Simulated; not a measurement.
Consider the formal exchange of groups at the Si–C bond: `C=C[SiH](O)Cl` + `CCCCCS` → `O[SiH](S)Cl` + `C=CCCCCC`.

Isolated molecules relaxed with PBE0-D4/def2-TZVP; ΔE leaves out vibrations. CCSD(T)/CBS adds triple-zeta CCSD(T) − MP2 to the extrapolated MP2 energy (def2 sets, frozen cores). DFT in def2-TZVPP. Each species was taken in one conformer, which may not be the lowest.

(1) Is it downhill or uphill in electronic energy at CCSD(T)/CBS, and by how much? (An estimate is asked.)

(2) What do these levels give: PBE-D4, B2PLYP, HF/def2-TZVPP, CCSD/def2-TZVPP, MP2/CBS(def2), CCSD/CBS(def2)? (Estimate.)

Largest T1 diagnostic among the species: 0.011.

Results:

(1) The calculation gave: Downhill: ΔE = -73.3 kJ/mol.

(2) The calculation gave: PBE-D4 -74.3, B2PLYP -70.8, HF/def2-TZVPP -68.2, CCSD/def2-TZVPP -71.9, MP2/CBS(def2) -76.9, CCSD/CBS(def2) -73.2 kJ/mol.

In def2-TZVPP, CCSD(T) changes the Hartree–Fock value by −3.8 kJ/mol (the triples alone add −0.1 kJ/mol) and MP2 changes it by −7.4 kJ/mol.

Wall times of runs on species here: PBE0-D4/def2-TZVP vibrational analysis (2 runs), 1.8 to 1.9 min each. They ran on 2 to 4 threads of Arm Neoverse V1 (where recorded). Some shared hosts; development build.
